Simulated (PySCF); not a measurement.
This PySCF input asks for the NMR shieldings of `InChI=1S/C4H7FO2Si/c5-4-1-2-6-8-7-3-4/h3H,1-2,8H2`; the geometry comes from GFN2-xTB.

```python
import basis_set_exchange as bse
import numpy as np
from pyscf import gto, dft
from pyscf.prop import nmr

atoms = """
F    -2.788152    0.458015    0.010466
C    -1.431459    0.399414    0.153990
C    -0.786551    1.559548    0.099812
O     0.534904    1.750447    0.217311
Si    1.833932    0.775463    0.007179
O     1.457489   -0.801484   -0.026610
C     0.266169   -1.384834   -0.476318
C    -0.926310   -0.988955    0.397965
H    -1.345376    2.476347   -0.048845
H     2.405921    1.200093   -1.268666
H     2.656535    0.912360    1.191639
H     0.077465   -1.111891   -1.520728
H     0.412349   -2.468324   -0.418122
H    -1.752799   -1.678033    0.215194
H    -0.618531   -1.090175    1.443822
"""
names = dict.fromkeys(["F", "C", "O", "Si", "H"], "pcSseg-1")
basis = {el: gto.basis.parse(bse.get_basis(n, elements=[el], fmt="nwchem")) for el, n in names.items()}
mol = gto.M(atom=atoms, basis=basis, charge=0, verbose=0)
mf = dft.RKS(mol, xc="PBE0")
mf.grids.level = 2
mf.grids.alignment = dft.numint.BLKSIZE   # the property module wants whole blocks of grid points
mf.conv_tol = 1e-9
mf.kernel()

calc = nmr.RKS(mf)   # GIAO
C = mf.mo_coeff
Co = C[:, mf.mo_occ > 0]
resp = mf.gen_response(singlet=True, hermi=2)
def vind(x):   # induced exchange potential for any number of trial vectors
    d = np.einsum("pi,xij,qj->xpq", C, 2 * x.reshape(-1, C.shape[1], Co.shape[1]), Co, optimize=True)
    return np.einsum("xpq,pi,qj->xij", resp(d - d.transpose(0, 2, 1)), C, Co, optimize=True).ravel()
mo1, _ = nmr.rhf.solve_mo1(calc, with_cphf=vind)
sigma = calc.kernel(mo1)
for i, s in enumerate(sigma):   # ppm
    print("%2d %-2s %9.2f" % (i, mol.atom_pure_symbol(i), np.trace(s) / 3))
```

Question: What does it print?

Answer: 
```
 0 F     322.94
 1 C      26.06
 2 C      49.90
 3 O     251.25
 4 Si    382.30
 5 O     270.53
 6 C     119.32
 7 C     146.55
 8 H      24.62
 9 H      26.68
10 H      26.82
11 H      27.54
12 H      27.36
13 H      29.27
14 H      28.36
```

These numbers come from an equivalent density-fitted implementation of the same equations, which agrees with the script to about 0.01 ppm for H and up to a few tenths of a ppm for heavy atoms, so last digits may differ.

Question: Turn these shieldings into chemical shifts. Scale: 19F (170.95 ppm) vs CFCl3; 13C (186.93 ppm), 29Si (349.16 ppm), 1H (31.72 ppm) vs TMS; H2O for 17O (336.08 ppm) (reference shieldings calculated alike).

Answer: Averaging equivalent atoms: F 0: -152.0; C 1: 160.9; C 2: 137.0; C 6: 67.6; C 7: 40.4; O 3: 84.8; O 5: 65.6; Si 4: -33.1; H 8: 7.10; H 9/10: 4.97; H 11/12: 4.27; H 13/14: 2.90 ppm. Unscaled 19F shifts against computed CFCl3 carry errors that often reach 10 to 50 ppm. Experimental scales use liquid or dissolved standards, which lie at an offset from isolated H2O (liquid H2O: subtract about 36 ppm).

Size and cost of the density-fitted run: 178 basis functions, 49 s wall time on 1 thread of an Arm Neoverse N1, shared host; peak memory 0.81 GiB.
